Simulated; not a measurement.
One geometry of Al(NH3)Me3 (C3H12AlN), several levels of theory.

```yaml
crystal:
  periodic: [false, false, false]
  atoms:
    - {symbol: Al, position_ang: [-0.000092, 0.002242, -0.278179]}
    - {symbol: C, position_ang: [1.965854, 0.008633, -0.613297]}
    - {symbol: C, position_ang: [-0.985998, 1.705842, -0.598982]}
    - {symbol: C, position_ang: [-0.979945, -1.699235, -0.627468]}
    - {symbol: N, position_ang: [0.000023, -0.015215, 1.828862]}
    - {symbol: H, position_ang: [0.460717, -0.856244, 2.205347]}
    - {symbol: H, position_ang: [-0.955962, 0.001646, 2.212419]}
    - {symbol: H, position_ang: [0.495334, 0.799549, 2.218908]}
    - {symbol: H, position_ang: [2.177339, -0.002620, -1.705890]}
    - {symbol: H, position_ang: [2.489664, -0.880164, -0.195462]}
    - {symbol: H, position_ang: [2.480669, 0.911249, -0.214685]}
    - {symbol: H, position_ang: [-1.073149, 1.908932, -1.689778]}
    - {symbol: H, position_ang: [-0.481559, 2.598317, -0.165359]}
    - {symbol: H, position_ang: [-2.028285, 1.695176, -0.208842]}
    - {symbol: H, position_ang: [-2.008398, -1.713948, -0.202021]}
    - {symbol: H, position_ang: [-0.452542, -2.601248, -0.244246]}
    - {symbol: H, position_ang: [-1.103659, -1.862901, -1.721327]}
basis:
  gaussian: {orbitals: def2-SVP, initial_orbitals: start.molden}
correlation: {method: ccsd_t}
scf: {omitted_lower_state_checks: [starts]}
output: {orbitals: {seedname: orbitals}}
```

The file start.molden holds the orbitals of an earlier run on this structure, at another level or in another basis.

```sh
$ dft run in.yaml --threads 4 --pin off --events-out ev --progress --plain --max-ram 4787MiB
```

Output, abridged:

```
Functional definition: HF
1372 factors; integrals over basis functions are off by at most 1.3e-3 eV
mean field evaluation 1: about -11341.1276 eV, gradient 1.9e1 eV
mean field evaluation 2: about -11341.7064 eV, gradient 5.2e-1 eV
mean field evaluation 4: about -11341.7102 eV, gradient 7.5e-2 eV
mean field evaluation 8: about -11341.7102 eV, gradient 9.4e-7 eV
mean field -11341.71022536 eV, -416.8001630945 hartree, gradient 9.4e-7 eV, S^2 0.000000; 0 other end points of the search recorded, 0 dependent functions left out
9 core orbitals not correlated: weight in the atoms' cores, before any rotation towards them, 1.000 or more for the frozen orbitals, at most 0.000 for the correlated occupied ones
reference -11341.71022536 eV, -416.8001630945 hartree; 16, 16 occupied and 109, 109 virtual orbitals, 1372 factors
second order -19.11758274 eV of doubles, -0.00000000 eV of singles
cycle   1  -20.50841805 eV  change    -1.4e0 eV  update   8.5e-2
cycle   2  -21.04207772 eV  change   -5.3e-1 eV  update   2.6e-2
cycle   3  -21.10823569 eV  change   -6.6e-2 eV  update   7.9e-3
cycle   4  -21.10938920 eV  change   -1.2e-3 eV  update   2.1e-3
cycle   5  -21.10946002 eV  change   -7.1e-5 eV  update   6.0e-4
cycle   6  -21.10943136 eV  change    2.9e-5 eV  update   2.0e-4
cycle   7  -21.10943342 eV  change   -2.1e-6 eV  update   6.2e-5
cycle   8  -21.10943867 eV  change   -5.3e-6 eV  update   2.3e-5
perturbative correction -0.55371011 eV, -0.0203484713 hartree
Total energy: -11363.37337414 eV, -417.5962691285 hartree
Checks for a lower state left out: starts
```

It took 23 s on 4 threads of Arm Neoverse N1 on a shared host, peak host memory 0.92 GiB.

First input, but with `hamiltonian: {xc: pbe, dispersion: d4}` and without the key `correlation` (abridged; 2.1 s):

```
Functional definition: PBE
mean field -11379.02353760 eV, -418.1714020276 hartree, gradient 2.3e-5 eV, S^2 0.000000
Total energy: -11379.33593838 eV, -418.1828825446 hartree
Checks for a lower state left out: starts
```

First input, but with `gaussian: {orbitals: def2-TZVP, initial_orbitals: start.molden}`, `hamiltonian: {xc: {name: wB97M-V}}` and without the key `correlation` (abridged; 16 s):

```
Functional definition: wB97M-V
mean field -11393.94847844 eV, -418.7198834870 hartree, gradient 1.9e-5 eV, S^2 0.000000
Total energy: -11393.94853751 eV, -418.7198856578 hartree
Checks for a lower state left out: starts
```

As the first input, with `gaussian: {orbitals: def2-TZVP, initial_orbitals: start.molden}`, `correlation: {method: mp2}` (abridged; 4.6 s):

```
Functional definition: HF
mean field -11349.18790391 eV, -417.0749627127 hartree, gradient 2.0e-6 eV, S^2 0.000000
9 core orbitals not correlated: weight in the atoms' cores, before any rotation towards them, 1.000 or more for the frozen orbitals, at most 0.000 for the correlated occupied ones
second order -22.69669163 eV of doubles, -0.00000000 eV of singles
Total energy: -11371.88459554 eV, -417.9090507458 hartree
Checks for a lower state left out: starts
```

The first input with `gaussian: {orbitals: def2-TZVP, initial_orbitals: start.molden}`, `hamiltonian: {xc: r2scan, dispersion: d4}` and without the key `correlation` (abridged; 7.5 s):

```
Functional definition: r2SCAN
mean field -11393.74413854 eV, -418.7123741342 hartree, gradient 9.2e-6 eV, S^2 0.000000
Total energy: -11393.83050608 eV, -418.7155480828 hartree
Checks for a lower state left out: starts
```

As the first input, with `gaussian: {orbitals: def2-TZVP, initial_orbitals: start.molden}`, `hamiltonian: {xc: {name: r2SCAN0}, dispersion: d4}` and without the key `correlation` (abridged; 9 s):

```
Functional definition: r2SCAN0
mean field -11393.18104553 eV, -418.6916808476 hartree, gradient 2.6e-5 eV, S^2 0.000000
Total energy: -11393.28086765 eV, -418.6953492431 hartree
Checks for a lower state left out: starts
```

As the first input, with `gaussian: {orbitals: def2-TZVP, initial_orbitals: start.molden}`, `hamiltonian: {xc: pbe0, dispersion: d4}` and without the key `correlation` (abridged; 6.5 s):

```
Functional definition: PBE0
mean field -11388.35621994 eV, -418.5143717778 hartree, gradient 1.0e-5 eV, S^2 0.000000
Total energy: -11388.62508674 eV, -418.5242524503 hartree
Checks for a lower state left out: starts
```

Geometry: PBE-D4/def2-SVP.

Correlated methods freeze 9 core orbitals.
